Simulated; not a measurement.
Reactions of `CO[SiH](F)O[SiH2]F`.

Gas-phase electronic energies from the program, PBE0-D4/def2-TZVP geometries. CCSD(T)/CBS adds triple-zeta CCSD(T) − MP2 to the extrapolated MP2 energy (def2 sets, frozen cores). This one scheme is used for every species, atoms too. No spin–orbit coupling; open shells (•) take unrestricted orbitals. Spin–orbit coupling would lower the free atoms: a little for C, F, O, Si. Bonds to Se are less sure, by a few kJ/mol each and by 10 to 20 or more in all where they break to atoms, as the def2 sets lack core-valence functions. Scalar relativity is left out up to krypton. Each species was taken in one conformer, which may not be the lowest.

**Question.** Order these by ΔE at CCSD(T)/CBS, lowest first. (An estimate is asked.)
A. `CO[SiH](F)O[SiH2]F` + `CN[SiH2]Cl` → `CN([SiH2]F)[SiH2]Cl` + `CO[SiH](O)F`
B. `CO[SiH](F)O[SiH2]F` + `OC[SeH]` → `F[SiH2]OC[SeH]` + `CO[SiH](O)F`
C. `CO[SiH](F)O[SiH2]F` + `NC[SiH3]` → `F[SiH2]O[SiH2]F` + `CO[SiH2]CN`
D. `CO[SiH](F)O[SiH2]F` + H₂O → `O[SiH](F)O[SiH2]F` + CH₃OH
E. `CO[SiH](F)O[SiH2]F` + H–F → `F[SiH2]O[SiH](F)F` + CH₃OH
F. `CO[SiH](F)O[SiH2]F` → C• + 2 F• + 6 H• + 2 O• + 2 Si•
G. `CO[SiH](F)O[SiH2]F` + HCl → `CO[SiH](F)O[SiH2]Cl` + H–F

**Answer.** E (-8.9 kcal/mol), D (+0.9 kcal/mol), B (+4.2 kcal/mol), C (+6.8 kcal/mol), G (+10.4 kcal/mol), A (+13.0 kcal/mol), F (+1257.6 kcal/mol).

Largest T1 diagnostic: 0.012, for Si•.

Wall-clock times of runs on species here (2 to 14 atoms): PBE0-D4/def2-TZVP relaxation (16 runs), 0.65 s to 2.9 min each on 2 to 4 threads, plus one NVIDIA H100 GPU for 3 of the runs; PBE0-D4/def2-TZVP vibrational analysis (12 runs), 0.8 s to 2.6 min each on 2 to 4 threads. They ran on various AMD EPYC, Arm Neoverse and Intel Xeon processors (where recorded). Some hosts and some GPUs were shared with other jobs. The program was a development build.
